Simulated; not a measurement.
Problem. These are the eigenvalues of the occupied orbitals of an atom or ion with whole-number occupations (eV). Calculated with a radial shooting solver on a logarithmic mesh with Libxc functionals: scalar-relativistic Kohn-Sham, LDA (Slater exchange, VWN5 correlation), spin-polarised, spherical densities, finite nucleus; Fermi nuclear charge, rms radius of each element as measured or else 0.836 A^(1/3) + 0.57 fm.

| orbital | eigenvalue |
|---|---|
| 1s down | -140432.9 |
| 1s up | -140432.9 |
| 2s up | -28256.22 |
| 2s down | -28256.03 |
| 2p up | -23125.60 |
| 2p down | -23125.42 |
| 3s up | -8395.653 |
| 3s down | -8392.696 |
| 3p up | -6992.290 |
| 3p down | -6989.106 |
| 3d up | -5913.042 |
| 3d down | -5910.481 |
| 4s up | -3248.494 |
| 4s down | -3244.296 |
| 4p up | -2778.630 |
| 4p down | -2774.762 |
| 4d up | -2361.095 |
| 4d down | -2357.296 |
| 4f up | -1948.880 |
| 4f down | -1944.506 |

Which element is it, and in what charge state? The configuration may be excited. Open shells, if any, are filled with parallel spins first.

Solution. Z = 99, einsteinium, charge +41: Es41+ in [Kr] 4d10 4f12. The list shows which subshells hold electrons but not how many an open one holds; the 1s level, -5160.8 hartree, gives Z - s = 101.6 by -(Z - s)^2/2, which with screening and relativity narrows Z to a few neighbours, and the depths of the outer levels then fix element, charge and occupations together.

The calculation behind this took 0.21 s of wall time on one thread (processor not recorded).
